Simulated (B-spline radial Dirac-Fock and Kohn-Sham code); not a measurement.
## Cf³⁸⁺: scattering cross sections and density moments

System: Cf³⁸⁺, 1s2 2s2 2p6 3s2 3p6 3d10 4s2 4p6 4d10 4f14.

Model: Dirac-Fock densities. Program: a B-spline atomic structure program.

| Item | Value |
| --- | --- |
| Sum of ⟨r⟩ | 12.57 bohr |
| Sum of ⟨r²⟩ | 3.815 bohr² |
| Sum of ⟨1/r⟩ | 835.77 per bohr |
| Langevin diamagnetic susceptibility | -3.02 × 10⁻⁶ cm³/mol |
| Lamb shielding (α²/3)Σ⟨1/r⟩ | 14840 ppm |

Coherent scattering is the Thomson cross section weighted by f₀², without anomalous dispersion; incoherent scattering is Klein-Nishina weighted by S. The Lamb formula is the non-relativistic shielding expression. Electron correlation is left out. A dash stands where the photon energy is too low for the impulse approximation behind that column.

```csv
hν (keV),coherent (b),incoherent (b),incoherent per electron (b)
2,2366,–,–
5,2224,–,–
8.0478,1992,–,–
10,1820,–,–
17.4793,1205,7.242,0.121
20,1046,8.444,0.141
200,33.41,21.02,0.350
500,6.333,16.49,0.275
```

Incoherent scattering overtakes coherent scattering between 200 and 500 keV.

Values without a named source are computed, but for edge energies of neutral atoms, which are taken from tables.
